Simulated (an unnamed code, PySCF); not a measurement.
Reaction R1 → P1, each structure at its B3LYP-D3(BJ)/def2-TZVP stationary point, reached from a drawn start; harmonic modes at that level show minima.
P1, ClGeH7OSi (SMILES [OH][GeH3].[SiH3]Cl) (charge 0, multiplicity 1):
```xyz
11

Si    -1.949    -0.011     0.875
Cl    -1.300    -1.977     0.654
H     -3.011    -0.039     1.901
H     -2.486     0.459    -0.411
H     -0.818     0.808     1.343
O      0.365     0.034    -1.346
Ge     1.963     0.332    -0.578
H      0.105    -0.893    -1.294
H      2.159     1.846    -0.711
H      1.917    -0.106     0.899
H      3.054    -0.452    -1.332
```
R1, ClGeH7OSi (SMILES O[SiH3].[Cl][GeH3]) (charge 0, multiplicity 1, Z-matrix in Å and degrees):
```
O
H 1 0.9652
Si 1 1.6510 2 117.56
H 3 1.4769 1 106.03 2 179.91
H 3 1.4834 4 109.90 1 -121.11
H 3 1.4848 4 109.50 5 -118.56
Cl 2 2.4132 1 145.37 3 -90.33
Ge 7 2.1957 2 84.03 1 -17.93
H 8 1.5286 7 106.51 2 -58.14
H 8 1.5290 9 113.21 7 -116.64
H 8 1.5329 9 112.46 10 -128.61
```

```tsv
level	reaction energy (kcal/mol)	minus MP2/CBS(def2-TZVPPD, def2-QZVPPD) + ΔCCSD(T)/def2-TZVPPD
PBE-D3(BJ)/def2-TZVPPD	10.01	-0.30
BLYP-D3(BJ)/def2-TZVPPD	10.69	0.38
revPBE/def2-TZVPPD	10.11	-0.19
B97M-V/def2-TZVPPD	10.69	0.39
PBE0-D4/def2-TZVPPD	10.68	0.38
CAM-B3LYP/def2-TZVPPD	11.54	1.24
CAM-B3LYP-D3(BJ)/def2-TZVPPD	11.39	1.08
wB97X-V/def2-TZVPPD	10.38	0.07
B2PLYP-D3(BJ)/def2-TZVPPD	10.71	0.40
MP2/def2-QZVPPD	9.99	-0.31
MP2/CBS(def2-TZVPPD, def2-QZVPPD)	10.01	-0.30
SCS-MP2/def2-SVPD	8.11	-2.20
SCS-MP2/def2-TZVPPD	10.08	-0.23
MP2/CBS(def2-TZVPPD, def2-QZVPPD) + ΔCCSD(T)/def2-TZVPPD	10.31	0.00
```

 The comparison column counts from a level with limits of its own.

P less R. No zero-point or thermal terms; no spin–orbit coupling. One arrangement of each flexible species, with no search for the lowest. No counterpoise correction.

Cores are frozen in the correlated methods. In cc and def2 sets filled d and f shells under p-block atoms count as core. CBS(a, b) extrapolates the correlation energy as X⁻³ and adds the Hartree–Fock energy of set b.

Programs: the unnamed code with Gaussian orbitals; PySCF for the D3/D4 terms. All values are computed, each at the level named.
